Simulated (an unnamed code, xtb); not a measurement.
## C6H9F2+: 9 structures ranked

9 gas-phase structures of C6H9F2+, from a drawn sample of its isomers (lower ones may exist). Each was relaxed with GFN2-xTB; where two conformers were screened, the lower at r2SCAN-D4/def2-SVP is listed:

A. `C=C[C+](C)C(C)(F)F`, a singlet
B. `CC[C+](C)C=C(F)F`, a singlet
C. `C[C+](/C=C\CF)CF`, a singlet
D. `CC[C+](C)/C(F)=C/F`, a singlet
E. `C=C[CH+]CCC(F)F`, a singlet
F. `C=C[C+](C)CC(F)F`, a singlet
G. `C[C+]1[C@H](F)CC[C@@H]1F`, a singlet
H. `C[C+](C)/C=C/C(F)F`, a singlet
I. `C=C([C+](C)C)C(F)F`, a singlet

Task: Which do you expect lowest at r2SCAN-D4/def2-SVP, and how would the others follow?

Result: Calculated order at r2SCAN-D4/def2-SVP: B (0.0), F (41.0), H (45.2), I (54.1), A (60.6), D (66.5), G (83.5), E (93.1), C (108.9) kJ/mol. Less than 1 kcal/mol parts F and H, so the order within that pair means little.

Energies above the lowest of each column, in kJ/mol; the last columns are at PBE0-D3(BJ)/def2-SVP geometries and were run for some of them only (a dash: not run or not comparable):

| structure | GFN2-xTB | HF/STO-3G | r2SCAN-D4/def2-SVP | PBE0-D3(BJ)/def2-SVP | CCSD(T)/def2-SVP + ΔMP2/def2-TZVPP |
| --- | --- | --- | --- | --- | --- |
| B | 0.0 | 0.0 | 0.0 | 0.0 | 0.0 |
| F | 25.7 | 106.4 | 41.0 | 40.1 | 23.5 |
| H | 18.6 | 102.7 | 45.2 | 41.0 | 27.4 |
| I | 25.3 | 119.9 | 54.1 | 49.9 | 35.0 |
| A | 60.7 | 120.8 | 60.6 | 62.7 | – |
| D | 49.2 | 89.1 | 66.5 | 67.6 | – |
| G | 2.2 | 40.6 | 83.5 | – | – |
| E | 84.3 | 158.1 | 93.1 | – | – |
| C | 48.7 | 161.0 | 108.9 | – | – |

Every level run on B puts it lowest or level with the lowest. Flexible structures stand in one conformer each, not always the lowest. Frequencies (GFN2-xTB) were run for B, F, H, I alone. ΔMP2 is the change of the MP2 energy from the smaller to the larger basis.

Over these structures GFN2-xTB departs from r2SCAN-D4/def2-SVP by 20.2 kJ/mol on average once a common shift is removed. The r2SCAN-D4/def2-SVP energy: about 2.1 s on a shared host (unnamed code, xtb 6.7.1).

Hardware used for the timed runs behind this: 4 threads of Arm Neoverse V1. The machines were shared, and the unnamed code was a development build.
